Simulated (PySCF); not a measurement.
Isomers of C5H6ClN3, one GFN2-xTB conformer each. Single-point energies are computed at PBE0/pcSseg-1 (PySCF, gas phase, no added dispersion term), electronic only.

```tsv
SMILES	GFN2-xTB relative energy (kcal/mol)
Clc1nncn1C1CC1	1.9
Cc1nnnc(Cl)c1C	14.2
NCc1cnc(Cl)nc1	0.0
```

Conformers: `[Cl:1][c:2]1[n:3][n:4][cH:5][n:6]1[CH:7]1[CH2:8][CH2:9]1` with C5–N6–C7–C8 35°; `[NH2:1][CH2:2][c:3]1[cH:4][n:5][c:6]([Cl:7])[n:8][cH:9]1` with H–N1–C2–C3 -65° and 175°, N1–C2–C3–C4 152°.

Question: What does PBE0/pcSseg-1 give for the same structures?

Answer: 
| SMILES | PBE0/pcSseg-1 E (Eh) | PBE0/pcSseg-1 (kcal/mol) | GFN2-xTB (kcal/mol) | point group |
| --- | --- | --- | --- | --- |
| NCc1cnc(Cl)nc1 | -817.95965 | 0.0 | 0.0 | C1 |
| Clc1nncn1C1CC1 | -817.90800 | 32.4 | 1.9 | Cs |
| Cc1nnnc(Cl)c1C | -817.90759 | 32.7 | 14.2 | – |

Both levels put the same isomer lowest; measured from each level's own lowest isomer, the values differ by up to 30.5 kcal/mol (Clc1nncn1C1CC1: 1.9 against 32.4). As drawn, the lowest has an N–H bond, which the highest lacks; the highest has an N–N linkage, which the lowest lacks. Neighbours under 2.5 kcal/mol apart (Clc1nncn1C1CC1 and Cc1nnnc(Cl)c1C) can change places with a better method, another conformer or zero-point energy.

Question: Which frontier levels, dipoles and rotational constants go with these structures?

Answer: 
| SMILES | HOMO (eV, PBE0/pcSseg-1) | LUMO (eV) | dipole (D) | A, B, C (MHz) |
| --- | --- | --- | --- | --- |
| NCc1cnc(Cl)nc1 | -7.35 | -1.44 | 5.24 | 4892, 716.9, 635.5 |
| Clc1nncn1C1CC1 | -7.50 | -0.04 | 6.28 | 2124, 1231, 830.2 |
| Cc1nnnc(Cl)c1C | -7.22 | -1.87 | 5.77 | 2380, 1206, 808.4 |

Cost: 3 timed runs behind this (PBE0/pcSseg-1 NMR shielding; inputs of 15 atoms) needed 28 s to 1.8 min of wall time each, on one thread of Intel Xeon Platinum 8488C (where recorded). Some hosts were shared, so the times are rough.
